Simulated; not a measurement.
System: tin monoxide triplet, SnO, net charge 0, triplet state. 
Geometry from a B3LYP-D3(BJ)/def2-TZVP optimisation:
```xyz
2

Sn     0.0000     0.0000    -0.2845
O      0.0000     0.0000     1.7784
```
Charge 0, spin multiplicity 3.

Quantity: vertical singlet-triplet gap (E(singlet) - E(triplet); the singlet is one closed-shell determinant, which may describe it poorly; each state is the SCF solution reached for its spin; for the singlet the Hartree-Fock reference is unstable and T1 is 0.060), in eV. Frozen core in correlated methods unless marked; unrestricted references for open shells; no spin-orbit coupling. The frozen core is the preceding noble-gas configuration, with the filled d and f shells of earlier blocks. Elements after Kr use the def2 effective core potentials (scalar-relativistic). Basis-set limits of correlation are two-point, X^-3; Hartree-Fock from the larger set. The bracket is a focal-point correction in the basis named.

```
level                                                          program  vertical singlet-triplet gap (eV)  minus last row
-------------------------------------------------------------  -------  ---------------------------------  --------------
HF/def2-SVPD                                                   unnamed                               0.63            2.70
SVWN5/def2-TZVPD                                               unnamed                              -2.49           -0.42
r2SCAN/def2-TZVPD                                              unnamed                              -1.67            0.40
MP2/def2-TZVPPD                                                unnamed                              -2.72           -0.65
SCS-MP2/def2-QZVPPD                                            unnamed                              -2.47           -0.40
RI-MP2/CBS(def2-TZVPPD,def2-QZVPPD)+[CCSD(T)-MP2]/def2-TZVPPD  unnamed                              -2.10           -0.03
CCSD(T)/CBS(def2-TZVPPD,def2-QZVPPD)                           unnamed                              -2.07            0.00
```
